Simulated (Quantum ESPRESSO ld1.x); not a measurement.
Pa3+, 88 electrons, occupied as [Rn] 7p2 (not the ground configuration). Method: Dirac Kohn-Sham, revPBE, spin-unpolarised, spherical densities, point nucleus; open shells are shared between the two j in proportion to 2j + 1; computed with ld1.x of Quantum ESPRESSO 7.5.

Normalised radial functions P(r) = r R(r) (large component), r in bohr:

| r | 6s1/2 |
|---|---|
| 0.001038 | 0.0680 |
| 0.001663 | 0.0899 |
| 0.002688 | 0.1135 |
| 0.00431 | 0.1308 |
| 0.006909 | 0.1264 |
| 0.01117 | 0.0755 |
| 0.0179 | -0.0372 |
| 0.0287 | -0.1703 |
| 0.04638 | -0.1669 |
| 0.07436 | 0.1017 |
| 0.1192 | 0.2701 |
| 0.1927 | -0.1907 |
| 0.3089 | -0.2726 |
| 0.4952 | 0.5166 |
| 0.8002 | -0.0171 |
| 1.283 | -0.9989 |
| 2.057 | -0.5588 |
| 3.324 | -0.0633 |
| 5.329 | -0.0011 |
| 8.543 | 0.0000 |

6s1/2: eigenvalue -79.836 eV, 5 radial nodes at r = 0.0157, 0.0644, 0.166, 0.365, 0.795 bohr, <r> = 1.46 bohr, 90 % of the charge inside 2.05 bohr.

The calculation behind this needed 0.79 s on one thread (processor not recorded).
